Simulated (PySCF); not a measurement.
An unknown shows these calculated signals:

1H NMR (400 MHz, computed): δ 6.34 (m, 1H), 6.28 (m, 1H), 5.53 (m, 1H), 4.69 (m, 2H), 1.85 (d, 3H).

13C{1H} NMR (computed): δ 178.8 (C), 161.0 (C), 142.8 (CH), 140.2 (C), 128.1 (CH), 114.2 (CH), 20.4 (CH3).

PySCF 2.14 calculation with GFN2-xTB geometry and shieldings: GIAO PBE0/pcSseg-1; one conformer, isolated molecule, fast rotation and ring inversion assumed for equivalent nuclei, no relativistic terms.

Shifts are taken against calculated references (same method and geometry level): TMS for 1H, 13C.

**Question.** Which of these does the molecule contain: a tert-butyl group, a Si–H bond, a vinyl group CH=CH2, a (CH3)2CH unit, a non-aromatic C=C double bond?

**Answer.** 
- A tert-butyl group: no.
- A Si–H bond: yes (δH 4.69 (m)).
- A vinyl group CH=CH2: no.
- A (CH3)2CH unit: no.
- A non-aromatic C=C double bond: yes.

The data belong to `InChI=1S/C7H8ClFSi/c1-2-3-5-6(8)4-10-7(5)9/h2-4H,10H2,1H3/b3-2-`; they needn't prove each group on their own.

Carbon signals by region: 2 in the far downfield region (above 160 ppm), 4 in the sp2 and nitrile region (100–160 ppm), 1 below 50 ppm. Above 160 ppm: 178.8, fully substituted alkene carbon, 161.0, fully substituted alkene carbon.

Carbons that carry Cl, above all several Cl atoms, come out too deshielded, partly because spin–orbit coupling is missing. Splittings by 19F in the carbon and heteronuclear signals aren't shown, as no couplings were computed. Shifts are as computed. Against solution values, carbons near 30 ppm lie about +3 ppm off and those near 130 ppm about +5 ppm; carbons on Cl a further +6 ppm. Of 1309 compounds with measured shifts, 239 miss one by over three times the rms of a fit or turn the order of signals round; such compounds aren't used in these exercises. Multiplicities follow the n + 1 count of equivalent neighbours, as no J values were calculated; m marks all less simple cases, F and P coupling included.

Time and hardware: the PBE0/pcSseg-1 NMR shielding run behind this (18 atoms in its input) took 1.7 min of wall time on one thread of Arm Neoverse N1, with a peak memory of 1.1 GiB. The host was shared with other jobs, which can slow a run.
